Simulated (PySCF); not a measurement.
# Nuclear quadrupole coupling in `CCC[SiH2][SiH2]O`

Species: C3H12OSi2.
Z-matrix (Å and degrees, GFN2-xTB geometry), rows numbered from 1:
```
C 
C   1  1.5224
C   2  1.5256  1  112.75
Si  3  1.9077  2  114.55  1    60.07
Si  4  2.3096  3  112.74  2   -89.21
O   5  1.6320  4  110.05  3  -169.53
H   1  1.0882  2  110.49  3   173.27
H   1  1.0882  2  110.53  3    53.21
H   1  1.0876  2  110.64  3   -66.77
H   2  1.0945  1  108.98  3  -121.61
H   2  1.0923  1  109.23  3   121.51
H   3  1.0913  2  108.22  1  -178.22
H   3  1.0926  2  108.82  1   -63.21
H   4  1.4759  3  106.54  2   147.24
H   4  1.4792  3  107.40  2    36.96
H   5  1.4613  4  115.93  3   -57.60
H   5  1.4733  4  114.06  3    68.87
H   6  0.9517  5  122.44  4   -59.33
```

Field gradients from the PBE0/pcSseg-1 density (PySCF, non-relativistic), principal values in atomic units, ordered |Vxx| ≤ |Vyy| ≤ |Vzz|:

| atom | Vxx | Vyy | Vzz |
| --- | --- | --- | --- |
| O6 | -0.3698 | -1.1783 | 1.5481 |

Question: Find the asymmetry η = (Vxx − Vyy)/Vzz and the couplings χ = eQV/h (234.96 MHz × Q in barn × V in au), with Q(17O) = −0.0256 b.

Answer: 
```
atom     environment  nucleus     η  χzz (MHz)  χxx (MHz)  χyy (MHz)
  O6  silanol oxygen      17O  0.52      -9.31       2.22       7.09
```

Question: What is Vzz at O6 in SI units (1 au = 9.71736 × 10²¹ V/m²)?

Answer: 1.5481 au = 15.044 × 10²¹ V/m².

Question: And the gradient at the other heavy atoms, for which no coupling is worked out here?

Answer: 
| atom | environment | Vzz (au) | η |
| --- | --- | --- | --- |
| C1 | methyl carbon | 0.034 | 0.34 |
| C2 | chain CH2 carbon | -0.063 | 0.86 |
| C3 | sp3 carbon bound to silicon | 0.048 | 0.68 |
| Si4 | SiH2 silicon | -0.092 | 0.64 |
| Si5 | oxygen-bound silicon | 0.463 | 0.17 |

Question: What couplings would deuterons (Q(2H) = 0.00286 b) have in place of the hydrogens, at this geometry?

Answer: 
```json
{"atom": "H7", "bonded to": "C1", "bond length (Å)": "1.088", "Vzz (au)": "0.3153", "η": "0.01", "χzz (kHz)": "212"}
{"atom": "H8", "bonded to": "C1", "bond length (Å)": "1.088", "Vzz (au)": "0.3141", "η": "0.01", "χzz (kHz)": "211"}
{"atom": "H9", "bonded to": "C1", "bond length (Å)": "1.088", "Vzz (au)": "0.3147", "η": "0.02", "χzz (kHz)": "212"}
{"atom": "H10", "bonded to": "C2", "bond length (Å)": "1.094", "Vzz (au)": "0.3001", "η": "0.02", "χzz (kHz)": "202"}
{"atom": "H11", "bonded to": "C2", "bond length (Å)": "1.092", "Vzz (au)": "0.3028", "η": "0.02", "χzz (kHz)": "203"}
{"atom": "H12", "bonded to": "C3", "bond length (Å)": "1.091", "Vzz (au)": "0.3121", "η": "0.02", "χzz (kHz)": "210"}
{"atom": "H13", "bonded to": "C3", "bond length (Å)": "1.093", "Vzz (au)": "0.3093", "η": "0.02", "χzz (kHz)": "208"}
{"atom": "H14", "bonded to": "Si4", "bond length (Å)": "1.476", "Vzz (au)": "0.1566", "η": "0.02", "χzz (kHz)": "105"}
{"atom": "H15", "bonded to": "Si4", "bond length (Å)": "1.479", "Vzz (au)": "0.1549", "η": "0.02", "χzz (kHz)": "104"}
{"atom": "H16", "bonded to": "Si5", "bond length (Å)": "1.461", "Vzz (au)": "0.1631", "η": "0.02", "χzz (kHz)": "110"}
{"atom": "H17", "bonded to": "Si5", "bond length (Å)": "1.473", "Vzz (au)": "0.1533", "η": "0.03", "χzz (kHz)": "103"}
{"atom": "H18", "bonded to": "O6", "bond length (Å)": "0.952", "Vzz (au)": "0.5195", "η": "0.06", "χzz (kHz)": "349"}
```

One conformer (not necessarily the lowest) at the GFN2-xTB geometry, without solvent, vibrations or thermal averaging. GFN2-xTB bond lengths can be off by several hundredths of an ångström, more for odd bonds, and the gradients follow them. A larger basis could move these couplings by a tenth or more.

The PBE0/pcSseg-1 NMR shielding run behind this (18 atoms in its input) took 47 s (wall time) on one thread of Arm Neoverse N1, with a peak memory of 0.81 GiB. The host was shared with other jobs.
